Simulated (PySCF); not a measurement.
## Ionisation energy of Rf⁺ by level of theory

Rf⁺ [Rn] 5f14 6d1 7s2 [6d3/2^1, M_J = 3/2] → Rf²⁺ [Rn] 5f14 7s2, as a difference of total energies. Calculation: PySCF 2.14, in dyall-v2z (26s23p16d12f, 259 functions); the two-component X2C-1e Hamiltonian. Correlated levels: [Xe] 4f14 5d10 5f14 frozen; the 234 highest virtual spinors dropped. "Screened" scales the spin-orbit matrix elements by Boettger's factors to mimic the two-electron term; Breit and QED terms are absent.

| method | ionisation energy (eV) | difference from reference (eV) |
| --- | --- | --- |
| GHF (spin-free) | 13.175 | -1.175 |
| GMP2 (spin-free) | 13.411 | -0.939 |
| GHF (screened spin-orbit) | 13.586 | -0.764 |
| GMP2 (screened spin-orbit) | 13.931 | -0.419 |

Reference: 14.35 ± 0.04 eV (theoretical estimate listed by NIST; NIST Atomic Spectra Database, ionization energies).

The spin-free rows lack the spin-orbit shift.

MP2 underrates the near-degeneracy of ns² with np² in the lower species.
